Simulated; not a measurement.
A set of 12 reactions (ligand exchange), with CCSD(T)/CBS values in kJ/mol:

```json
{"reaction": "`[OH][Sc]([Cl])[O][SiH3]` + `OB(O)Cl` → `OB(Cl)O[SiH3]` + `[OH][Sc]([OH])[Cl]`", "ΔE": "23.1"}
{"reaction": "`BCS[SiH2]C` + `CBN` → `CBN[SiH2]C` + `BCS`", "ΔE": "18.6"}
{"reaction": "`OC(F)(F)BF` + `CNC` → `CN(C)BF` + `OC(F)F`", "ΔE": "-170.0"}
{"reaction": "`N=C[SiH2][GeH2][F]` + H–F → `N=C[SiH2]F` + `[F][GeH3]`", "ΔE": "-116.0"}
{"reaction": "`CCC[AsH2]` + `N=CO` → `O/C=N/[AsH2]` + `CCC`", "ΔE": "6.0"}
{"reaction": "`O[SiH2][NH][GeH3]` + `N#CN` → `N#CN[SiH2]O` + `[NH2][GeH3]`", "ΔE": "7.2"}
{"reaction": "`N[Si](O)(F)CF` + NH₃ → `N[Si](N)(F)CF` + H₂O", "ΔE": "41.2"}
{"reaction": "`O[SiH2][NH][GeH3]` + `O[SiH](O)S` → `O[SiH2]S[SiH](O)O` + `[NH2][GeH3]`", "ΔE": "-3.3"}
{"reaction": "`C[SiH](C)[S][AlH2]` + `CNC` → `CN(C)[SiH](C)C` + `[AlH2][SH]`", "ΔE": "26.5"}
{"reaction": "`Cl[C]1([GeH3])CO1` + `C[SiH2]N` → `C[SiH2][NH][GeH3]` + `ClC1CO1`", "ΔE": "-25.9"}
{"reaction": "`OC(F)(F)BF` + `C=N` → `C=NBF` + `OC(F)F`", "ΔE": "-106.7"}
{"reaction": "`ClC[BH][GeH3]` + NH₃ → `N[BH][GeH3]` + `CCl`", "ΔE": "-132.3"}
```

Calculated with an electronic-structure code (gas phase, PBE0-D4/def2-TZVP geometries, no zero-point term in ΔE). CCSD(T)/CBS is the MP2 limit (def2-TZVPP, def2-QZVPP) plus CCSD(T) − MP2 in def2-TZVPP, frozen cores. This one scheme is used for every species. DFT in def2-TZVPP. For As, Ge, Sc outer-core shells are correlated without core-valence functions, which leaves a few kJ/mol of doubt a bond. Scalar relativity is left out up to krypton. One conformer a species, not always the lowest. Close contacts that the SMILES don't draw, and that count in the energies: H···Al 1.93 Å in `C[SiH](C)[S][AlH2]`; B···Cl 2.16 Å in `ClC[BH][GeH3]`.

Q: Give the mean, mean absolute and largest difference (level minus CCSD(T)/CBS, kJ/mol) for: r2SCAN-D4, PBE0-D4, ωB97X-V, ωB97M-V, B2PLYP, r2SCAN, HF/def2-TZVPP, SCS-MP2/def2-TZVPP, CCSD/def2-TZVPP, CCSD(T)/def2-TZVPP, HF/def2-QZVPP, SCS-MP2/def2-QZVPP, MP2/CBS(def2), CCSD/CBS(def2). (Estimate.)

A: The calculation gave: 
| level | mean | mean absolute | largest |
| --- | --- | --- | --- |
| r2SCAN-D4 | -0.8 | 4.0 | -10.5 |
| PBE0-D4 | 0.5 | 4.7 | 12.6 |
| ωB97X-V | -1.6 | 2.9 | -6.1 |
| ωB97M-V | -1.6 | 2.4 | -6.7 |
| B2PLYP | -3.7 | 5.0 | -11.7 |
| r2SCAN | -0.9 | 4.4 | -10.8 |
| HF/def2-TZVPP | -8.4 | 12.9 | -39.2 |
| SCS-MP2/def2-TZVPP | -3.0 | 4.4 | -13.4 |
| CCSD/def2-TZVPP | -2.1 | 3.7 | -8.4 |
| CCSD(T)/def2-TZVPP | -1.0 | 2.0 | -5.2 |
| HF/def2-QZVPP | -8.7 | 13.6 | -42.6 |
| SCS-MP2/def2-QZVPP | -2.7 | 3.6 | -13.9 |
| MP2/CBS(def2) | -0.6 | 2.9 | -6.1 |
| CCSD/CBS(def2) | -1.1 | 1.9 | -5.2 |

The largest T1 diagnostic in the set is 0.015, for `[OH][Sc]([OH])[Cl]` (customary mark 0.02).

CCSD(T)/CBS is a level of theory with its own doubt, and the functionals carry their triple-zeta basis error, so these figures describe this set and don't rank the functionals.

Wall times of runs on species here (2 to 19 atoms): PBE0-D4/def2-TZVPP single point (42 runs), 0.15 to 14 s each on 2 to 4 threads, plus one NVIDIA H100 GPU for 2 of the runs; B97M-V/def2-TZVPP single point (40 runs), 0.45 to 29 s each on 2 to 4 threads, plus one NVIDIA H100 GPU for one of the runs; wB97M-V/def2-TZVPP single point (42 runs), 0.55 to 35 s each on 2 to 4 threads, plus one NVIDIA H100 GPU for 2 of the runs; MP2/def2-QZVPP single point (34 runs), 7 to 75 s each on 2 to 4 threads, plus one NVIDIA H100 GPU for 2 of the runs; CCSD(T)/def2-QZVPP single point (8 runs), 0.75 s to 9.2 min each on 2 to 4 threads; PBE0-D4/def2-TZVP vibrational analysis (39 runs), 0.8 s to 5.9 min each on 2 to 4 threads. They ran on various AMD EPYC, Arm Neoverse and Intel Xeon processors (where recorded). Some hosts and some GPUs were shared, so the times are rough. The program was a development build.
